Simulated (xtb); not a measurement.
xtb input (GFN2-xTB):

```bash
xtb mol.xyz --gfn 2 --sp --chrg 0 --uhf 1
```
mol.xyz:
```
8

C     -2.38256365    -0.00941317     0.17512316
C     -1.07179191     0.39012302     0.08427846
C     -0.00505865    -0.48402376    -0.00637799
Cl     1.62069297     0.06296259    -0.11833539
H     -3.18143663     0.71408958     0.24397574
H     -2.65390982    -1.05719620     0.18047044
H     -0.84544331     1.45115902     0.08242589
H     -0.11450544    -1.55853309    -0.01331228
```

Output:

```
-----------------------------------------------------------
     |                   =====================                   |
     |                           x T B                           |
     |                   =====================                   |
     |                         S. Grimme                         |
     |          Mulliken Center for Theoretical Chemistry        |
     |                    University of Bonn                     |
      -----------------------------------------------------------

   xtb is free software: you can redistribute it and/or modify it under
   the terms of the GNU Lesser General Public License as published by
   the Free Software Foundation, either version 3 of the License, or
   (at your option) any later version.

   xtb is distributed in the hope that it will be useful,
   but WITHOUT ANY WARRANTY; without even the implied warranty of
   MERCHANTABILITY or FITNESS FOR A PARTICULAR PURPOSE.  See the
   GNU Lesser General Public License for more details.

   Cite this work as:
   * C. Bannwarth, E. Caldeweyher, S. Ehlert, A. Hansen, P. Pracht,
     J. Seibert, S. Spicher, S. Grimme, WIREs Comput. Mol. Sci., 2020, 11,
     e01493. DOI: 10.1002/wcms.1493

   for GFN2-xTB:
   * C. Bannwarth, S. Ehlert and S. Grimme., J. Chem. Theory Comput., 2019,
     15, 1652-1671. DOI: 10.1021/acs.jctc.8b01176
   for GFN1-xTB:
   * S. Grimme, C. Bannwarth, P. Shushkov, J. Chem. Theory Comput., 2017,
     13, 1989-2009. DOI: 10.1021/acs.jctc.7b00118
   for GFN0-xTB:
   * P. Pracht, E. Caldeweyher, S. Ehlert, S. Grimme, ChemRxiv, 2019, preprint.
     DOI: 10.26434/chemrxiv.8326202.v1
   for GFN-FF:
   * S. Spicher and S. Grimme, Angew. Chem. Int. Ed., 2020, 59, 15665-15673.
     DOI: 10.1002/anie.202004239

   for ALPB and GBSA implicit solvation:
   * S. Ehlert, M. Stahn, S. Spicher, S. Grimme, J. Chem. Theory Comput.,
     2021, 17, 4250-4261. DOI: 10.1021/acs.jctc.1c00471

   for ddCOSMO and CPCM-X implicit solvation:
   * M. Stahn, S. Ehlert, S. Grimme, J. Phys. Chem. A,
     2023, XX, XXXX-XXXX. DOI: 10.1021/acs.jpca.3c04382

   for DFT-D4:
   * E. Caldeweyher, C. Bannwarth and S. Grimme, J. Chem. Phys., 2017,
     147, 034112. DOI: 10.1063/1.4993215
   * E. Caldeweyher, S. Ehlert, A. Hansen, H. Neugebauer, S. Spicher,
     C. Bannwarth and S. Grimme, J. Chem. Phys., 2019, 150, 154122.
     DOI: 10.1063/1.5090222
   * E. Caldeweyher, J.-M. Mewes, S. Ehlert and S. Grimme, Phys. Chem. Chem. Phys.
     2020, 22, 8499-8512. DOI: 10.1039/D0CP00502A

   for sTDA-xTB:
   * S. Grimme and C. Bannwarth, J. Chem. Phys., 2016, 145, 054103.
     DOI: 10.1063/1.4959605

   in the mass-spec context:
   * V. Asgeirsson, C. Bauer and S. Grimme, Chem. Sci., 2017, 8, 4879.
[...]
 printout                       ...        0 min,  0.000 sec (  3.410%)

         :::::::::::::::::::::::::::::::::::::::::::::::::::::
         ::                     SUMMARY                     ::
         :::::::::::::::::::::::::::::::::::::::::::::::::::::
         :: total energy             -12.924491744793 Eh    ::
         :: gradient norm              0.012794024647 Eh/a0 ::
         :: HOMO-LUMO gap              3.973086764260 eV    ::
         ::.................................................::
         :: SCC energy               -13.074722832339 Eh    ::
         :: -> isotropic ES            0.003175965480 Eh    ::
         :: -> anisotropic ES          0.000274049206 Eh    ::
         :: -> anisotropic XC          0.008333931654 Eh    ::
         :: -> dispersion             -0.003962870035 Eh    ::
         :: repulsion energy           0.150231087546 Eh    ::
         :: add. restraining           0.000000000000 Eh    ::
         :: total charge               0.000000000000 e     ::
         :::::::::::::::::::::::::::::::::::::::::::::::::::::

           -------------------------------------------------
          |                Property Printout                |
           -------------------------------------------------

    * Orbital Energies and Occupations

         #    Occupation            Energy/Eh            Energy/eV
      -------------------------------------------------------------
         1        2.0000           -1.0619268             -28.8965
         2        2.0000           -0.6395537             -17.4031
         3        2.0000           -0.5982972             -16.2805
         4        2.0000           -0.5621702             -15.2974
         5        2.0000           -0.5260243             -14.3138
         6        2.0000           -0.5082935             -13.8314
         7        2.0000           -0.4776643             -12.9979
         8        2.0000           -0.4743094             -12.9066
         9        2.0000           -0.4538537             -12.3500
        10        2.0000           -0.4289523             -11.6724
        11        2.0000           -0.4241927             -11.5429
        12        1.0000           -0.3335226              -9.0756 (HOMO)
Note: The following floating-point exceptions are signalling: IEEE_UNDERFLOW_FLAG IEEE_DENORMAL
normal termination of xtb
        13                         -0.1875143              -5.1025 (LUMO)
        14                         -0.1385684              -3.7706
        15                          0.0073516               0.2000
        16                          0.0117267               0.3191
        17                          0.0118068               0.3213
        18                          0.0233620               0.6357
        19                          0.1103133               3.0018
        20                          0.1320820               3.5941
        21                          0.1737640               4.7284
        22                          0.2171129               5.9079
        23                          0.2943379               8.0093
       ...                                ...                  ...
        25                          0.5350868              14.5605
      -------------------------------------------------------------
                  HL-Gap            0.1460083 Eh            3.9731 eV
             Fermi-level           -0.3196880 Eh           -8.6992 eV

     #   Z          covCN         q      C6AA      α(0)
     1   6 C        2.842    -0.094    30.357     9.030
     2   6 C        2.916    -0.026    28.647     8.777
     3   6 C        2.808     0.028    27.374     8.572
     4  17 Cl       0.921    -0.128   103.120    15.536
     5   1 H        0.926     0.052     2.294     2.368
     6   1 H        0.925     0.045     2.385     2.415
     7   1 H        0.925     0.059     2.211     2.326
     8   1 H        0.926     0.064     2.152     2.294

 Mol. C6AA /au·bohr⁶  :       1040.153185
 Mol. C8AA /au·bohr⁸  :      29928.753142
 Mol. α(0) /au        :         51.316814

Wiberg/Mayer (AO) data.
largest (>0.10) Wiberg bond orders for each atom

 ---------------------------------------------------------------------------
     #   Z sym  total        # sym  WBO       # sym  WBO       # sym  WBO
 ---------------------------------------------------------------------------
     1   6 C    3.790 --     2 C    1.548     5 H    0.980     6 H    0.979
                             3 C    0.199
     2   6 C    3.989 --     1 C    1.548     3 C    1.438     7 H    0.961
     3   6 C    3.706 --     2 C    1.438     4 Cl   1.087     8 H    0.967
                             1 C    0.199
     4  17 Cl   1.222 --     3 C    1.087
     5   1 H    0.997 --     1 C    0.980
     6   1 H    0.998 --     1 C    0.979
     7   1 H    0.997 --     2 C    0.961
     8   1 H    0.996 --     3 C    0.967
 ---------------------------------------------------------------------------

Topologies differ in total number of bonds
Writing topology from bond orders to xtbtopo.mol

molecular dipole:
                 x           y           z       tot (Debye)
 q only:       -0.561      -0.104       0.040
   full:       -0.387      -0.098       0.027       1.017
molecular quadrupole (traceless):
                xx          xy          yy          xz          yz          zz
 q only:       -0.686      -0.309       1.303       0.001       0.049      -0.616
  q+dip:       -0.248      -0.499       2.919      -0.186       0.115      -2.671
   full:       -0.278      -0.124       1.798      -0.094       0.055      -1.521

           -------------------------------------------------
          | TOTAL ENERGY              -12.924491744793 Eh   |
          | GRADIENT NORM               0.012794024647 Eh/α |
          | HOMO-LUMO GAP               3.973086764260 eV   |
           -------------------------------------------------

------------------------------------------------------------------------
------------------------------------------------------------------------
 total:
 SCF:
```
